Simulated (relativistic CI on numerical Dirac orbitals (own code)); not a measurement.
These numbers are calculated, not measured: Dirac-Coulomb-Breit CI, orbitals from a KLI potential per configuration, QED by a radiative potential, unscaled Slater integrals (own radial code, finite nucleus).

Configuration list (outside the closed core [Kr] 4d10): 4f14 5s2 5p6 5d7, 4f14 5s2 5p6 5d6 5f, 4f14 5s2 5p5 5d8, 4f14 5s2 5p6 5d6 6s, 4f14 5s2 5p6 5d6 5g, 4f14 5s 5p6 5d8, 4f14 5s2 5p5 5d7 5f, 4f14 5s2 5p6 5d6 6p, 4f14 5s2 5p6 5d5 5f 6s, 4f14 5s2 5p6 5d5 6s 6p, 4f14 5s2 5p6 5d6 6d, 4f14 5s2 5p5 5d7 5g, 4f14 5s 5p6 5d7 5f, 4f14 5s2 5p5 5d7 6s, 4f14 5s2 5p6 5d6 7s, 4f14 5s2 5p6 5d6 6f, 4f14 5s2 5p6 5d6 7p, 4f14 5s2 5p6 5d6 8s, 4f14 5s2 5p6 5d6 7f, 4f13 5s2 5p6 5d8, 4f14 5p6 5d8 6p, 4f14 5s2 5p6 5d5 6s2, 4f14 5s2 5p6 5d4 5f 6s2, 4f14 5s2 5p6 5d4 5g 6s2, 4f14 5s2 5p5 5d5 5f 6s2, 4f14 5p6 5d9, 4f14 5p5 5d10, 4f14 5p5 5d9 5f, 4f14 5p6 5d8 6s, 4f14 5p5 5d9 6s, 4f14 5p5 5d8 5f 6s. Double excitations out of closed p, d and f shells are left out; levels of such configurations are missing from the list, as are those of other unlisted configurations, and high levels can miss mixing partners. These lack a partner that the ground configuration has and come out too high: 4f14 5s2 5p5 5d7 5g, 4f13 5s2 5p6 5d8.

At this charge energies of transitions that change n are usually good to better than 1 %, and those within a shell (Δn = 0) to a few per cent. Terms inside the open d or f shell come out 10 to 20 % too wide with unscaled integrals.

Outline of the computed level scheme of Bk XXIII. Lowest level of each configuration: 4f14 5s2 5p6 5d7 4F_9/2 at 0.000 eV; 4f14 5s2 5p5 5d8 4G°_11/2 at 128.641 eV; 4f14 5s2 5p6 5d6 6s 4F_9/2 at 132.845 eV; 4f14 5s2 5p6 5d6 5f 4G°_9/2 at 135.889 eV.

Some strong electric-dipole decays among the lowest 45 levels: 4f14 5s2 5p6 5d6 5f 4F°_7/2 → 4f14 5s2 5p6 5d7 4F_9/2 (1.5e+10 s⁻¹); 4f14 5s2 5p5 5d8 4D°_7/2 → 4f14 5s2 5p6 5d7 4F_9/2 (1.4e+10 s⁻¹); 4f14 5s2 5p5 5d8 2P°_1/2 → 4f14 5s2 5p6 5d7 2P_3/2 (1.2e+10 s⁻¹); 4f14 5s2 5p5 5d8 2D°_5/2 → 4f14 5s2 5p6 5d7 2D_5/2 (1.2e+10 s⁻¹); 4f14 5s2 5p5 5d8 4F°_9/2 → 4f14 5s2 5p6 5d7 4F_9/2 (1.1e+10 s⁻¹); 4f14 5s2 5p6 5d6 5f 4G°_9/2 → 4f14 5s2 5p6 5d7 4F_9/2 (8.7e+09 s⁻¹); 4f14 5s2 5p6 5d6 5f 4F°_3/2 → 4f14 5s2 5p6 5d7 2P_3/2 (8.2e+09 s⁻¹); 4f14 5s2 5p5 5d8 2P°_3/2 → 4f14 5s2 5p6 5d7 2D_5/2 (8.2e+09 s⁻¹).

LS names give the leading component of a level, which can be under half, so a name can repeat, a term be missing and a line seem to break the LS rules.

Time and hardware: the run behind this needed 18 s of wall time on one thread of Arm Neoverse V1. The host was shared with other jobs.
